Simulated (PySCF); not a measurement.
Assigning NMR signals

Molfile (atoms numbered from 1):
```
C6H11ClOSi
     RDKit          3D

 20 19  0  0  0  0  0  0  0  0999 V2000
   -2.3618   -0.6865    0.8176 C   0  0  0  0  0  0  0  0  0  0  0  0
   -1.2605    0.0465    0.1275 C   0  0  0  0  0  0  0  0  0  0  0  0
   -1.7033    1.2516   -0.6367 C   0  0  0  0  0  0  0  0  0  0  0  0
    0.0539   -0.2861    0.1527 C   0  0  0  0  0  0  0  0  0  0  0  0
    0.5749   -1.4370    0.8368 C   0  0  0  0  0  0  0  0  0  0  0  0
    1.7645   -1.7055    0.8624 O   0  0  0  0  0  0  0  0  0  0  0  0
    1.0945    0.5296   -0.5488 C   0  0  0  0  0  0  0  0  0  0  0  0
    2.8861   -0.0878   -0.2736 Si  0  0  0  0  0  4  0  0  0  0  0  0
    3.9057    1.3954   -1.3153 Cl  0  0  0  0  0  0  0  0  0  0  0  0
   -3.0474   -1.0887    0.0709 H   0  0  0  0  0  0  0  0  0  0  0  0
   -2.0197   -1.4993    1.4480 H   0  0  0  0  0  0  0  0  0  0  0  0
   -2.9276    0.0130    1.4330 H   0  0  0  0  0  0  0  0  0  0  0  0
   -1.2966    2.1553   -0.1818 H   0  0  0  0  0  0  0  0  0  0  0  0
   -1.3272    1.2184   -1.6585 H   0  0  0  0  0  0  0  0  0  0  0  0
   -2.7864    1.3306   -0.6592 H   0  0  0  0  0  0  0  0  0  0  0  0
   -0.1261   -2.1077    1.3503 H   0  0  0  0  0  0  0  0  0  0  0  0
    1.0179    1.5717   -0.2292 H   0  0  0  0  0  0  0  0  0  0  0  0
    0.8851    0.5386   -1.6221 H   0  0  0  0  0  0  0  0  0  0  0  0
    3.4079    0.1219    1.0707 H   0  0  0  0  0  0  0  0  0  0  0  0
    3.2610   -1.2632   -1.0476 H   0  0  0  0  0  0  0  0  0  0  0  0
  1  2  1  0
  2  3  1  0
  2  4  2  3
  4  5  1  0
  5  6  2  0
  4  7  1  0
  7  8  1  0
  8  9  1  0
  1 10  1  0
  1 11  1  0
  1 12  1  0
  3 13  1  0
  3 14  1  0
  3 15  1  0
  5 16  1  0
  7 17  1  0
  7 18  1  0
  8 19  1  0
  8 20  1  0
M  END
```

- GIAO PBE0/pcSseg-1 shieldings
- geometry: GFN2-xTB
- program: PySCF
- one averaged value for each set of equivalent atoms, one computed conformer, no solvent, non-relativistic

Referencing at the same level of theory: TMS for 13C, 1H.

Question: Assign these signals to the numbered atoms. 13C{1H} NMR (computed): δ 193.1 (CH), 175.8 (C), 141.7 (C), 27.9 (CH3), 22.6 (CH3), 20.2 (CH2).

Answer: 
| δ (ppm) | atoms | environment | reason |
| --- | --- | --- | --- |
| 193.1 | C5 | aldehyde carbonyl carbon | low-lying n→π* states of the double bond to the heteroatom give a large paramagnetic term (-257 ppm) |
| 175.8 | C2 | β carbon of a C=C–C=O unit | conjugation with the carbonyl draws π density from the β position |
| 141.7 | C4 | α carbon of a C=C–C=O unit | the olefinic region |
| 27.9 | C3 | allylic methyl carbon | a saturated carbon with 1 carbon neighbour and no heteroatom attached |
| 22.6 | C1 | allylic methyl carbon | – |
| 20.2 | C7 | allylic sp3 CH2 bonded to Si | – |

Question: Assign these signals to the numbered atoms. 1H NMR (600 MHz, computed): δ 9.62 (s, 1H), 5.68 (t, 2H), 2.37 (s, 3H), 2.14 (s, 3H), 1.45 (t, 2H).

Answer: 
| δ (ppm) | atoms | environment | reason |
| --- | --- | --- | --- |
| 9.62 | H16 | hydrogen on an aldehyde carbonyl carbon | the formyl region, downfield of aromatic protons |
| 5.68 | H19/H20 | hydrogen on a silicon bonded to C, Cl | – |
| 2.37 | H10/H11/H12 | hydrogen on an allylic methyl carbon | allylic position |
| 2.14 | H13/H14/H15 | hydrogen on an allylic methyl carbon | – |
| 1.45 | H17/H18 | hydrogen on an allylic sp3 CH2 bonded to Si | allylic position |

Shifts are as computed. Against solution values, carbons near 30 ppm lie about +3 ppm off and those near 130 ppm about +5 ppm. Of 1211 compounds with measured shifts, 218 miss one by over three times the rms of a fit or turn the order of signals round; such compounds aren't used in these exercises. Multiplicities follow the n + 1 count of equivalent neighbours, as no J values were calculated; m marks all less simple cases, F and P coupling included.

The PBE0/pcSseg-1 NMR shielding run behind this (20 atoms in its input) took 1.7 min of wall time on one thread of Intel Xeon at 2.7 GHz, with a peak memory of 1 GiB. The host was shared, so the time is rough.
